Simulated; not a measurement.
One change: `[SiH3][SiH2][BH][GeH3]` becomes `COB[SiH2][SiH3]`.

PBE0-D4/def2-TZVP geometries, multiplicity 1. Each molecule was computed in one conformer, which needn't be the lowest.

Scalar relativity is left out up to krypton.

```json
{"property": "size of the dipole moment (ωB97M-V/def2-TZVPP) / D", "`[SiH3][SiH2][BH][GeH3]`": "0.58"}
{"property": "LUMO energy (PBE/def2-TZVPP) / eV", "`[SiH3][SiH2][BH][GeH3]`": "-3.66"}
{"property": "HOMO energy (B3LYP/def2-TZVPP) / eV", "`[SiH3][SiH2][BH][GeH3]`": "-7.54"}
{"property": "HOMO energy (PBE/def2-TZVPP) / eV", "`[SiH3][SiH2][BH][GeH3]`": "-6.65"}
{"property": "HOMO energy (ωB97M-V/def2-TZVPP) / eV", "`[SiH3][SiH2][BH][GeH3]`": "-9.77"}
{"property": "HOMO–LUMO gap (PBE/def2-TZVPP) / eV", "`[SiH3][SiH2][BH][GeH3]`": "3.00"}
```

Problem. Give the same properties after the change, and the shifts. (Best estimate.)

Solution. Computed: 
```csv
property,`COB[SiH2][SiH3]`,shift
size of the dipole moment (ωB97M-V/def2-TZVPP) / D,2.42,1.84
LUMO energy (PBE/def2-TZVPP) / eV,-2.07,1.59
HOMO energy (B3LYP/def2-TZVPP) / eV,-7.36,0.18
HOMO energy (PBE/def2-TZVPP) / eV,-6.39,0.26
HOMO energy (ωB97M-V/def2-TZVPP) / eV,-9.61,0.16
HOMO–LUMO gap (PBE/def2-TZVPP) / eV,4.32,1.32
```

With PBE0 the HOMO rises by 0.18 eV and the LUMO rises by 1.62 eV, so the gap widens by about 1.44 eV. PBE moves the HOMO by 0.26 eV and ωB97M-V by 0.16 eV. Dipoles are sizes alone; their direction can turn.

B3LYP here is the variant with VWN-RPA as its local correlation; programs differ in this.

Positive LUMOs are unbound, so they and the gaps depend on the basis.

Wall times of runs on species here (13 to 14 atoms): PBE0-D4/def2-TZVPP single point (2 runs), 4.1 to 5.5 s each; wB97M-V/def2-TZVPP single point (2 runs), 16 to 20 s each; PBE0-D4/def2-TZVP relaxation (2 runs), 29 to 78 s each. They ran on 4 threads of Arm Neoverse V1 or Arm Neoverse V2. The hosts were shared, and the program was a development build.
